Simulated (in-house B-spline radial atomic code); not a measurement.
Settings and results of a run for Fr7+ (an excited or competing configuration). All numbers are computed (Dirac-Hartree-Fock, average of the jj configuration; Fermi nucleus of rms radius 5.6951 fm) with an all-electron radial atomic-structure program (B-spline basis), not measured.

In the input, a minus or plus after the letter marks the j = l - 1/2 or j = l + 1/2 subshell.

Command:
```bash
python run_scf.py task.json out
```
Settings (nuclear radius in fm, mass in u):
```
Z                87
configuration    1s2 2s2 2p6 3s2 3p6 3d10 4s2 4p6 4d10 4f14 5s2 5p6 5d10 6s1 9d-1
hamiltonian      dirac
method           hf
spin_polarised   False
nucleus          fermi
rms_radius       5.6951
atomic_mass      223.01973
speed_of_light   137.035999084
```

Output (hartree, bohr):
```
 radial grid: 76 intervals, B-splines of order 8, outer radius 47.9221 bohr

 iter        energy (Eh)    residual
    1      -24282.917819    1.32e+00
    2      -24292.881707    3.38e-01
    3      -24294.035202    9.85e-02
    4      -24294.120404    3.43e-02
    5      -24294.132539    8.47e-03
    6      -24294.133263    2.30e-03
    7      -24294.133335    1.37e-04
    8      -24294.133335    2.12e-05
    9      -24294.133335    1.13e-06
   10      -24294.133335    1.24e-07

 total energy                    -24294.13334
 kinetic                           28908.9034
 electron-nucleus                 -61712.7487
 electron-electron                  8509.7119

 first-order corrections (not in the total)
   Gaunt                            34.2685
   retardation                      -3.6267
   frequency dependence             -0.7591
   self-energy                      26.7216
   Uehling                          -6.1375
   Wichmann-Kroll                    0.3055
   recoil                            0.0349

 orbital      occ     eigenvalue          <r>       <r^2>       <1/r>       r_max    small
 1s1/2      2.000     -3746.0345    0.0148019 0.000305663     111.259    0.008956  1.12e-01
 2s1/2      2.000      -694.0215    0.0614557  0.00454198     27.8223     0.05274  2.61e-02
 2p1/2      2.000      -667.0191    0.0501791  0.00317333     27.7315     0.03822  2.62e-02
 2p3/2      4.000      -559.9656    0.0596957  0.00434257     21.3537     0.04648  2.26e-02
 3s1/2      2.000      -176.7129     0.159635    0.029317      10.185      0.1484  8.90e-03
 3p1/2      2.000      -164.5223     0.150616   0.0265521     10.0808       0.138  8.83e-03
 3p3/2      4.000      -139.9524     0.167768   0.0327278     8.41045      0.1545  7.80e-03
 3d3/2      4.000      -120.4425     0.145418    0.024826     8.29283      0.1195  7.66e-03
 3d5/2      6.000      -115.3653     0.150565   0.0264872     7.93658       0.124  7.39e-03
 4s1/2      2.000       -46.9855     0.349745    0.138124      4.3339      0.3321  3.12e-03
 4p1/2      2.000       -41.5569     0.349618    0.139121     4.22262      0.3291  3.02e-03
 4p3/2      4.000       -35.2580       0.3834    0.167009     3.66917      0.3609  2.66e-03
 4d3/2      4.000       -26.4891     0.383637    0.169713      3.4773      0.3506  2.45e-03
 4d5/2      6.000       -25.3063     0.394339    0.179074      3.3533      0.3602  2.35e-03
 4f5/2      6.000       -13.7809      0.39301    0.182116     3.04701      0.3129  1.98e-03
 4f7/2      8.000       -13.4937     0.398539    0.187134     3.00037      0.3173  1.94e-03
 5s1/2      2.000       -12.6467     0.755858    0.638145     1.84275      0.7079  8.93e-04
 5p1/2      2.000       -10.5671     0.793087    0.705469     1.73399      0.7342  8.12e-04
 5p3/2      4.000        -9.2076     0.867446    0.842942     1.54145      0.8027  7.00e-04
 5d3/2      4.000        -6.0568     0.986576     1.10117      1.3282      0.8842  5.42e-04
 5d5/2      6.000        -5.8586       1.0154     1.16557     1.28285      0.9098  5.13e-04
 6s1/2      1.000        -4.2943      1.59195     2.81023    0.832983       1.512  2.52e-04
 9d3/2      1.000        -0.6901      8.38903     78.5447      0.1648        9.27  2.65e-05
```

Time taken, with all properties: 1.9 s on 1 thread of Arm Neoverse V1 (shared host).

For the Dirac Hamiltonian the kinetic term is c α·p + (β - 1)c².
